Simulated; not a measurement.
The numbers below are computed, except where a source is named.
Ts, 117 electrons, occupied as [Rn] 5f14 6d10 7s2 7p5 (a chosen configuration; the ground configuration is not known). Level of theory: scalar-relativistic Kohn-Sham, PBE, spin-unpolarised, spherical densities, finite nucleus; Fermi nuclear charge, rms radius 6.13 fm (estimated from 0.836 A^(1/3) + 0.57 fm) (a radial shooting solver on a logarithmic mesh with Libxc functionals).

Local quantities along the radius. ELF = 1/(1 + alpha^2) is the electron localisation function; alpha = (tau - tau_W)/tau_unif compares the Pauli kinetic energy density with that of the uniform gas; -r V(r) is the screened charge that the Kohn-Sham potential presents (atomic units). tau is taken from the large components.

r (bohr)     ELF    alpha  -r V(r)
0.0008086  1.000  0.01410    116.2
0.001114   1.000  0.01936    115.9
0.001533   0.999  0.02801    115.5
0.002095   0.998  0.04290    114.9
0.002885   0.995  0.07244    114.2
0.003973   0.982   0.1364    113.2
0.005428   0.926   0.2833    111.9
0.007475   0.708   0.6428    110.2
0.01029    0.393    1.244    107.9
0.01406    0.358    1.339    105.2
0.01937    0.602   0.8127    101.6
0.02646    0.758   0.5655    97.31
0.03644    0.629   0.7676    91.87
0.05018    0.351    1.359    85.31
0.06855    0.543   0.9175    77.91
0.0944     0.680   0.6867    69.25
0.13       0.368    1.311    59.70
0.1776     0.560   0.8860    50.05
0.2446     0.657   0.7220    40.23
0.3368     0.295    1.544    30.97
0.4601     0.625   0.7745    22.88
0.6337     0.525   0.9515    15.64
0.8727     0.465    1.073    10.15
1.192      0.560   0.8859    6.348
1.642      0.460    1.083    3.708
2.261      0.489    1.022    2.125
3.089      0.578   0.8547    1.269
4.254      0.431    1.149   0.7427
5.858      0.102    2.972   0.4824
8.003      0.005    14.67   0.2640

On this mesh the ELF has minima near r = 0.012, 0.050, 0.13, 0.34, 0.74, 1.9 bohr, which separate the shells, and maxima near 0.026 (0.76), 0.094 (0.68), 0.21 (0.69), 0.54 (0.63), 1.2 (0.56), 3.1 (0.58).

Timing: the calculation behind this took 0.27 s on one thread of Arm Neoverse N1. The host was shared, so the time is rough.
